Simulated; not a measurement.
Results of a calculation; reference values are marked as such.
Task: All-electron atom: Lr4+ in [Rn] 5f13 (the NIST ground configuration). Level of theory: Dirac Kohn-Sham, PBE, spin-unpolarised, spherical densities, point nucleus; open shells fill j = l - 1/2 first (a radial shooting solver on a logarithmic mesh with Libxc functionals). Some entries of the table are withheld. Estimate them.

| orbital | occ. | eigenvalue (eV) | <r> (bohr) | r(max) (bohr) |
|---|---|---|---|---|
| 1s1/2 | 2 | -153892.1 | 0.01138 | 0.006450 |
| 2s1/2 | 2 | -30097.19 | 0.04689 | 0.04032 |
| 2p1/2 | 2 | -29097.73 | 0.03730 | 0.02769 |
| 2p3/2 | 4 | -22251.48 | 0.04918 | 0.03820 |
| 3s1/2 | 2 | -7890.094 | (1) | 0.1148 |
| 3p1/2 | 2 | -7441.371 | 0.1149 | 0.1056 |
| 3p3/2 | 4 | -5817.447 | 0.1361 | 0.1261 |
| 3d3/2 | 4 | -5151.021 | 0.1165 | 0.09608 |
| 3d5/2 | 6 | -4847.606 | 0.1225 | 0.1013 |
| 4s1/2 | 2 | -2168.672 | 0.2651 | 0.2545 |
| 4p1/2 | 2 | -1961.112 | 0.2619 | 0.2497 |
| 4p3/2 | 4 | -1514.404 | 0.3018 | 0.2882 |
| 4d3/2 | 4 | -1198.906 | 0.2947 | 0.2746 |
| 4d5/2 | 6 | -1121.321 | 0.3059 | 0.2850 |
| 4f5/2 | 6 | -705.6516 | 0.2873 | 0.2364 |
| 4f7/2 | 8 | -683.7225 | 0.2926 | 0.2409 |
| 5s1/2 | 2 | -541.1905 | 0.5349 | (2) |
| 5p1/2 | 2 | -454.4536 | 0.5497 | 0.5242 |
| 5p3/2 | 4 | -335.7016 | 0.6325 | 0.5997 |
| 5d3/2 | 4 | -211.7581 | 0.6855 | 0.6305 |
| 5d5/2 | 6 | -194.3811 | 0.7130 | 0.6536 |
| 6s1/2 | 2 | -112.8934 | 1.158 | 1.066 |
| 6p1/2 | 2 | (3) | 1.270 | 1.146 |
| 6p3/2 | 4 | (4) | 1.510 | 1.352 |
| 5f5/2 | 6 | -56.1303 | 0.9412 | 0.7518 |
| 5f7/2 | 7 | -53.3375 | 0.9678 | 0.7675 |

Result: 
(1) 3s1/2 <r> (bohr): 0.1231
(2) 5s1/2 r(max) (bohr): 0.5147
(3) 6p1/2 eigenvalue (eV): -85.9591
(4) 6p3/2 eigenvalue (eV): -65.9251

The run behind this took 0.29 s (wall time) on one thread (processor not recorded).
